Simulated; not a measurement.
# Ligand exchange: C3H8 + Ta(CH3)(OH)2O → C2H6O + Ta(CH3)2(OH)O

Species: C3H8 (propane) `CCC`, singlet; Ta(CH3)(OH)2O, singlet; C2H6O (ethanol) `CCO`, singlet; Ta(CH3)2(OH)O, singlet. The partners trade CH3 for OH: C–CH3 and Ta–OH bonds give way to C–OH and Ta–CH3.

Shapes, held fixed at every level: PBE0-D4/def2-TZVP. Flexible molecules stand in one conformer, not always the lowest. Programs: an electronic-structure code. The zero-point and thermal change to 298 K, harmonic and unscaled (PBE0-D4/def2-TZVP), is -5.6 kJ/mol.

| level | kind | ΔH(298 K) (kJ/mol) | less CCSD(T)/def2-TZVPP |
| --- | --- | --- | --- |
| HF/def2-TZVPP | Hartree–Fock | +216.1 | +2.8 |
| r2SCAN-D4/def2-TZVPP | meta-GGA | +213.7 | +0.4 |
| BHLYP-D4/def2-TZVPP | global hybrid | +215.2 | +1.9 |
| wB97M-V/def2-TZVPP | range-separated hybrid | +212.2 | -1.1 |
| MP2/def2-SVP | perturbation theory | +235.1 | +21.8 |
| CCSD(T)/def2-SVP | coupled cluster or CI | +230.1 | +16.8 |
| CCSD/def2-TZVPP | coupled cluster or CI | +213.7 | +0.4 |
| CCSD(T)/def2-TZVPP | coupled cluster or CI | +213.3 | 0.0 |

The highest level, CCSD(T)/def2-TZVPP, gives ΔH(298 K) = +213.3 kJ/mol; the levels span +212.2 to +235.1. The column of differences is taken from that level and isn't an error. No measured value is set beside it here. For atoms past krypton def2 sets carry core potentials with scalar relativity. Outer-core shells of Ta are correlated in most correlated rows, in sets that cover them unevenly.

Run times: 24 timed runs behind this (inputs of 9 to 12 atoms) needed 1.4 s to 6.1 min of wall time each (median 6.8 s), on 2 to 4 threads of AMD EPYC 9R45 or Arm Neoverse V1 (where recorded). Of these: BHLYP-D4/def2-TZVPP single point (4 runs), 1.4 to 3.3 s each; CCSD(T)/def2-TZVPP single point (4 runs), 30 s to 6.1 min each. Each time covers all that its run computed. Some hosts were shared with other jobs. The program was a development build.
